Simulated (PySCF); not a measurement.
**Does the structure fit the spectrum?**

A compound C8H11NSi gives the data below (simulated from a calculation) and was assigned the structure `C=CC/C=C/C(C#N)=C\[SiH3]`.

$^{13}$C{$^{1}$H} NMR (computed): δ 164.3 (C), 152.7 (CH), 151.3 (CH), 144.9 (C), 142.3 (CH), 125.9 (CH), 120.2 (CH), 23.5 (CH3).

$^{1}$H NMR (300 MHz, computed): δ 8.73 (d, 1H), 7.91 (m, 1H), 7.79 (m, 1H), 7.71 (q, 1H), 7.19 (m, 1H), 4.52 (s, 3H), 2.39 (d, 3H).

- shielding tensors at PBE0/pcSseg-1 (GIAO)
- geometry from GFN2-xTB
- program: PySCF
- one conformer, averaged over atoms made equivalent by symmetry, fast rotation or ring inversion, no solvent model, non-relativistic

Shifts are taken against calculated references (same method and geometry level): $^{1}$H (31.72 ppm), $^{13}$C (186.93 ppm) vs TMS.

**Question.** Compare with the shifts computed for the proposed structure, pairing carbons in order of shift.

**Answer.** Atoms are numbered as in `[CH2:1]=[CH:2][CH2:3]/[CH:4]=[CH:5]/[C:6]([C:7]#[N:8])=[CH:9]\[SiH3:10]`; H(Xn) means a hydrogen on atom n.

```
atom  computed for proposal  given list  difference
  C4                  149.3       164.3       -15.0
  C2                  143.3       152.7        -9.4
  C9                  143.0       151.3        -8.3
  C6                  138.2       144.9        -6.7
  C5                  132.6       142.3        -9.7
  C1                  122.3       125.9        -3.6
  C7                  122.3       120.2        +2.1
  C3                   46.3        23.5       +22.8
```

The rms difference is 11.5 ppm and the largest +22.8 ppm at C3 (allylic sp3 CH2). The carbon types in order of shift don't match either: CH, CH, CH, C, CH, CH2, C, CH2 for the proposal against C, CH, CH, C, CH, CH, CH, CH3 in the data. The proposal doesn't fit.

**Question.** Which isomer fits?

**Answer.** `C/C=C(\[SiH3])c1ccccn1`.

- Carbon types of the structure: 2 × C, 5 × CH, 1 × CH3, leaving 3 H on heteroatoms.
- δC 152.7: aromatic CH next to a ring nitrogen; the adjacent pyridine-type nitrogen withdraws density from it.
- δC 151.3: alkene CH; an sp2 carbon of a C=C bond.
- δC 144.9: fully substituted alkene carbon; as expected for a trigonal carbon in a double bond.
- δH 8.73: hydrogen on an aromatic CH next to a ring nitrogen; ring current plus the neighbouring ring nitrogen.

The shifts were computed for this structure.

Shifts are as computed. Against solution values, carbons near 30 ppm lie about +3 ppm off and those near 130 ppm about +5 ppm. Of 1211 compounds with measured shifts, 218 miss one by over three times the rms of a fit or turn the order of signals round; such compounds aren't used in these exercises. No couplings were computed; multiplicities are counted from neighbouring protons, with m where these are inequivalent, close in shift, in a saturated or five-membered ring or joined by F or P, and br s for small geminal =CH2 splittings.

Cost: of two timed runs behind this (PBE0/pcSseg-1 NMR shielding; inputs of 21 atoms), the shorter took 64 s of wall time and the longer 3.4 min, on one thread of Arm Neoverse V2 or Intel Xeon at 2.5 GHz. The hosts were shared, so the times are rough.
